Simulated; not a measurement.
Values are calculated unless marked as measured or tabulated.
The zirconium ion Zr3+, configuration [Kr] 4d1 (the NIST ground configuration). Code: a radial shooting solver on a logarithmic mesh with Libxc functionals. Model: scalar-relativistic Kohn-Sham, SCAN, spin-unpolarised, spherical densities, finite nucleus; meta-GGA in the generalised Kohn-Sham scheme; Fermi nuclear charge, rms radius 4.2694 fm.

Local quantities along the radius. ELF = 1/(1 + alpha^2) is the electron localisation function; alpha = (tau - tau_W)/tau_unif compares the Pauli kinetic energy density with that of the uniform gas. tau is taken from the large components.

| r (bohr) | ELF | alpha |
|---|---|---|
| 0.002225 | 1.000 | 0.02151 |
| 0.002569 | 1.000 | 0.02201 |
| 0.002967 | 0.999 | 0.02270 |
| 0.003427 | 0.999 | 0.02363 |
| 0.003957 | 0.999 | 0.02485 |
| 0.00457 | 0.999 | 0.02643 |
| 0.005278 | 0.999 | 0.02845 |
| 0.006096 | 0.999 | 0.03105 |
| 0.00704 | 0.999 | 0.03443 |
| 0.00813 | 0.998 | 0.03886 |
| 0.00939 | 0.998 | 0.04473 |
| 0.01084 | 0.997 | 0.05268 |
| 0.01252 | 0.996 | 0.06364 |
| 0.01446 | 0.994 | 0.07912 |
| 0.0167 | 0.990 | 0.1016 |
| 0.01929 | 0.982 | 0.1351 |
| 0.02228 | 0.966 | 0.1865 |
| 0.02573 | 0.933 | 0.2671 |
| 0.02971 | 0.865 | 0.3946 |
| 0.03432 | 0.740 | 0.5925 |
| 0.03963 | 0.564 | 0.8800 |
| 0.04577 | 0.402 | 1.220 |
| 0.05286 | 0.316 | 1.473 |
| 0.06104 | 0.315 | 1.476 |
| 0.0705 | 0.397 | 1.234 |
| 0.08142 | 0.538 | 0.9272 |
| 0.09403 | 0.677 | 0.6904 |
| 0.1086 | 0.758 | 0.5645 |
| 0.1254 | 0.776 | 0.5378 |
| 0.1448 | 0.721 | 0.6228 |
| 0.1673 | 0.565 | 0.8775 |
| 0.1932 | 0.369 | 1.308 |
| 0.2231 | 0.273 | 1.632 |
| 0.2577 | 0.330 | 1.426 |
| 0.2976 | 0.507 | 0.9858 |
| 0.3436 | 0.686 | 0.6759 |
| 0.3969 | 0.769 | 0.5478 |
| 0.4583 | 0.774 | 0.5396 |
| 0.5293 | 0.698 | 0.6571 |
| 0.6113 | 0.491 | 1.018 |
| 0.706 | 0.262 | 1.677 |
| 0.8153 | 0.193 | 2.042 |
| 0.9416 | 0.354 | 1.351 |
| 1.087 | 0.655 | 0.7253 |
| 1.256 | 0.800 | 0.4997 |
| 1.45 | 0.812 | 0.4818 |
| 1.675 | 0.735 | 0.6005 |
| 1.935 | 0.534 | 0.9334 |
| 2.234 | 0.277 | 1.616 |
| 2.58 | 0.084 | 3.299 |
| 2.98 | 0.020 | 6.933 |
| 3.441 | 0.005 | 14.16 |
| 3.974 | 0.001 | 28.27 |
| 4.59 | 0.000 | 59.45 |
| 5.301 | 0.000 | 144.0 |
| 6.122 | 0.000 | 427.8 |

On this mesh the ELF has minima near r = 0.061, 0.22, 0.82 bohr, which separate the shells, and maxima near 0.13 (0.78), 0.46 (0.77), 1.5 (0.81).

Cost: the calculation behind this took 0.12 s of wall time on one thread of Intel Xeon Platinum 8488C. The host was shared with other jobs, which can slow a run.
